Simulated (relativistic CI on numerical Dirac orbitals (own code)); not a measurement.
## Hyperfine structure of Pa XV, mass number 231

Computed by Dirac-Coulomb-Breit CI, orbitals from a KLI potential per configuration, model QED (radiative potential, 1s self-energy scaled to tabulated hydrogen-like ionisation energies), unscaled Slater integrals (own radial code, finite nucleus).

Configurations in the expansion (outside the closed core [Kr] 4d10 4f14): 5s2 5p6 5d9, 5s2 5p6 5d8 5f, 5s2 5p5 5d10, 5s2 5p6 5d8 6s, 5s2 5p6 5d8 6p, 5s2 5p6 5d8 5g, 5s 5p6 5d10, 5s2 5p5 5d9 5f, 5s2 5p6 5d7 5f 6s, 5s2 5p6 5d7 6s 6p, 5s2 5p6 5d8 6d, 5s2 5p6 5d8 7s, 5s2 5p5 5d9 5g, 5s2 5p5 5d9 6s, 5s2 5p6 5d7 6s2, 5s2 5p6 5d6 5f 6s2, 5s2 5p6 5d6 6s2 6p, 5s2 5p6 5d6 5g 6s2. Double excitations out of closed p, d and f shells are left out; levels of such configurations are missing from the list, as are those of other unlisted configurations, and high levels can miss mixing partners.

Nuclear spin I = 3/2, μ = 1.99 μN, Q = -1.72 b (tables of Stone and Pyykkö). The electronic factors are computed for point nuclear moments, without core polarisation or the Bohr-Weisskopf and QED corrections.

| Level | E (cm⁻¹) | A (GHz) | B (GHz) |
| --- | --- | --- | --- |
| 5s2 5p6 5d9 2D_5/2 | 0 | 4.882 | 13.4 |
| 5s2 5p6 5d9 2D_3/2 | 65391 | 13.18 | 12.5 |
| 5s2 5p6 5d8 6s 4F_9/2 | 582724 | 51.52 | 8.59 |
| 5s2 5p6 5d8 6s 2F_7/2 | 594317 | -39.36 | 7.89 |
| 5s2 5p6 5d8 6s 2D_3/2 | 606131 | -77.3 | -4.49 |
| 5s2 5p6 5d8 6s 4P_1/2 | 633829 | 409.6 |  |
| 5s2 5p6 5d8 6s 4F_7/2 | 648527 | 63.94 | 4.73 |
| 5s2 5p6 5d8 6s 4F_5/2 | 649166 | -34.06 | 3.54 |

Levels with J = 0, under 50 % of one LS term, or S terms without an open s electron are left out. Small factors come from cancelling terms and can be off by tens of per cent or more.

At this charge energies of transitions that change n are usually good to better than 1 %, and those within a shell (Δn = 0) to a few per cent. Levels and lines within the n = 5 or 6 shells can be off by up to 10 % or somewhat more, and those that change n by about 2 %, since core polarisation is missing.

**Question.** Give the hyperfine levels of 5s2 5p6 5d9 2D_5/2 relative to its centre of gravity.

**Answer.** With K = F(F + 1) − I(I + 1) − J(J + 1), E = AK/2 + B[¾K(K + 1) − I(I + 1)J(J + 1)]/[2I(2I − 1)J(2J − 1)]: F = 1: -16.25, F = 2: -17.2, F = 3: -8.586, F = 4: 21.65 GHz.

LS names give the leading component of a level, which can be under half, so a name can repeat, a term be missing and a line seem to break the LS rules.

The calculation behind this took 3.4 s of wall time on one thread of Arm Neoverse N1. The host was shared with other jobs.
